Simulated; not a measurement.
Sg IV, configuration [Rn] 5f14 6d3 (the NIST ground configuration). Method: Dirac Kohn-Sham, PBE, spin-unpolarised, spherical densities, finite nucleus; open shells fill j = l - 1/2 first; Fermi nuclear charge, rms radius 5.97 fm (estimated from 0.836 A^(1/3) + 0.57 fm); computed with a radial shooting solver on a logarithmic mesh with Libxc functionals. Some entries of the table are withheld. Estimate them.

orbital  occ.  eigenvalue (hartree)  <r> (bohr)  r(max) (bohr)
1s1/2       2             -6068.907     0.01088       0.006081
2s1/2       2             -1201.647     0.04470        0.03845
2p1/2       2             -1167.440     0.03523        0.02596
2p3/2       4             -874.5211     0.04757        0.03692
3s1/2       2             -317.3417      0.1176            (1)
3p1/2       2             -300.9726      0.1093         0.1004
3p3/2       4             -231.0522      0.1313         0.1218
3d3/2       4             -205.3918      0.1122        0.09254
3d5/2       6             -192.6452      0.1184        0.09793
4s1/2       2             -88.22600      0.2528         0.2432
4p1/2       2             -80.39248         (2)         0.2377
4p3/2       4             -60.92423         (3)         0.2774
4d3/2       4             -48.65965      0.2820         0.2636
4d5/2       6             -45.34106      0.2933         0.2741
4f5/2       6             -29.19491      0.2738         0.2262
4f7/2       8             -28.24268      0.2791         0.2307
5s1/2       2             -22.12124      0.5067         0.4890
5p1/2       2             -18.74705      0.5181         0.4958
5p3/2       4             -13.44215      0.6018         0.5726
5d3/2       4              -8.51743      0.6469         0.5984
5d5/2       6              -7.74645      0.6740         0.6214
6s1/2       2              -4.29650       1.083          1.001
6p1/2       2              -3.20204       1.180          1.067
6p3/2       4              -2.27338       1.428          1.275
5f5/2       6              -2.14618      0.8514         0.6975
5f7/2       8              -2.01001      0.8750         0.7121
6d3/2       3              -1.09355       1.934          1.616
7s1/2       0              -1.08349       2.576          2.340
6d5/2       0              -1.02528       2.040          1.706
7p1/2       0              -0.83723       2.966          2.684
7p3/2       0              -0.70193       3.456          3.191

Answer. 
(1) 3s1/2 r(max) (bohr): 0.1098
(2) 4p1/2 <r> (bohr): 0.2488
(3) 4p3/2 <r> (bohr): 0.2898

Cost: the calculation behind this took 0.29 s (wall time) on one thread (processor not recorded).
